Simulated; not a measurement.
The bromine ion Br3+, configuration [Ar] 3d9 4s2 4p2 5s1 (not the ground configuration).

Calculated with a radial shooting solver on a logarithmic mesh with Libxc functionals: Dirac Kohn-Sham, LDA (Slater exchange, Perdew-Wang correlation), spin-unpolarised, spherical densities, finite nucleus; open shells fill j = l - 1/2 first; Fermi nuclear charge, rms radius 4.1629 fm.

Energy parts (eV):
part                       energy
total                  -70676.151
kinetic                 72461.094
electron-nucleus      -169023.028
Hartree                 28244.488
exchange-correlation    -2358.705

Orbitals (lengths in bohr, moments of r in powers of bohr; <r^-3> diverges for s and p1/2; r(90%) holds 90 % of the orbital's charge):
orbital,occ.,eigenvalue (eV),<r^-3>,<1/r>,<r^2>,r(90%)
1s1/2,2,-13353.90,-,35.61,0.002467,0.0765
2s1/2,2,-1793.438,-,7.944,0.04241,0.293
2p1/2,2,-1622.844,-,7.918,0.03256,0.267
2p3/2,4,-1575.438,1297,7.658,0.03400,0.272
3s1/2,2,-296.0355,-,2.628,0.3444,0.814
3p1/2,2,-236.5991,-,2.519,0.3545,0.839
3p3/2,4,-229.5655,194.2,2.457,0.3675,0.854
3d3/2,4,-126.0959,25.21,2.221,0.3939,0.925
3d5/2,5,-124.9416,24.40,2.205,0.3988,0.931
4s1/2,2,-62.7812,-,0.9162,2.439,2.14
4p1/2,2,-47.8490,-,0.8150,3.033,2.40
4p3/2,0,-46.9529,24.90,0.8008,3.124,2.44
5s1/2,1,-22.5711,-,0.4019,12.12,4.66

The highest occupied level is 5s1/2 at -22.571 eV. The configuration is held as typed, so some empty levels lie below it. The density falls to 0.001 e/bohr^3 at r = 4.26 bohr. Summed over all electrons, <r^2> = 29.79 bohr^2, which gives a Langevin (diamagnetic) susceptibility term of -23.6 x 10^-6 cm^3/mol.

Run time: the calculation behind this took 0.13 s of wall time on one thread of Arm Neoverse N1. The host was shared with other jobs.
